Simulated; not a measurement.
U2+, configuration [Xe] 4f14 5d10 5f4 6p6 7s2 (not the ground configuration). All-electron calculation, scalar-relativistic Kohn-Sham, r2SCAN, spin-polarised, spherical densities, finite nucleus; open shells are filled with parallel spins first (spin-orbit coupling, left out, can overturn this in heavy ions); meta-GGA in the generalised Kohn-Sham scheme; Fermi nuclear charge, rms radius 5.8571 fm. Program: a radial shooting solver on a logarithmic mesh with Libxc functionals.

Local quantities along the radius. ELF = 1/(1 + alpha^2) is the electron localisation function; alpha = (tau - tau_W)/tau_unif compares the Pauli kinetic energy density with that of the uniform gas (summed over spins); s = |grad rho|/(2 (3 pi^2)^(1/3) rho^(4/3)) is the reduced gradient; r v_xc is r times the local exchange-correlation potential of spin up (hartree bohr, multiplicative part alone). tau is taken from the large components.

r (bohr),ELF,alpha,s,r v_xc
0.0007482,1.000,0.01886,1.081,-0.1568
0.001022,1.000,0.02129,0.9232,-0.1836
0.001408,0.999,0.02507,0.8040,-0.2197
0.001923,0.999,0.03085,0.7232,-0.2641
0.002627,0.998,0.04041,0.6727,-0.3181
0.003589,0.997,0.05738,0.6500,-0.3814
0.004904,0.992,0.09031,0.6538,-0.4531
0.006699,0.975,0.1613,0.6831,-0.5327
0.009226,0.898,0.3371,0.7294,-0.6182
0.0126,0.644,0.7427,0.7401,-0.6079
0.01722,0.363,1.324,0.5976,-0.5868
0.02352,0.398,1.230,0.3468,-0.7063
0.03214,0.657,0.7224,0.2887,-0.9512
0.0439,0.736,0.5982,0.3973,-1.076
0.06046,0.486,1.028,0.4709,-1.036
0.0826,0.378,1.283,0.2588,-1.060
0.1128,0.669,0.7031,0.2467,-1.479
0.1542,0.587,0.8391,0.4453,-1.437
0.2106,0.312,1.484,0.2578,-1.207
0.2877,0.677,0.6901,0.2132,-1.809
0.3962,0.595,0.8242,0.5023,-1.657
0.5413,0.307,1.502,0.4121,-1.360
0.7395,0.658,0.7212,0.3583,-1.663
1.01,0.477,1.048,0.6011,-1.467
1.38,0.340,1.392,0.5816,-1.339
1.901,0.413,1.192,0.7727,-1.193
2.597,0.215,1.910,1.038,-0.9099
3.547,0.454,1.096,1.249,-0.8978
4.846,0.868,0.3903,2.841,-0.6910
6.621,0.913,0.3078,9.580,0.3869
9.045,0.515,0.9714,51.47,1.237

On this mesh the ELF has minima near r = 0.020, 0.070, 0.21, 0.54, 1.4, 2.6 bohr, which separate the shells, and maxima near 0.044 (0.74), 0.13 (0.70), 0.34 (0.71), 0.74 (0.66), 1.9 (0.41), 5.7 (0.92).

The run behind this took 0.27 s on one thread of Arm Neoverse V2. The host was shared with other jobs.
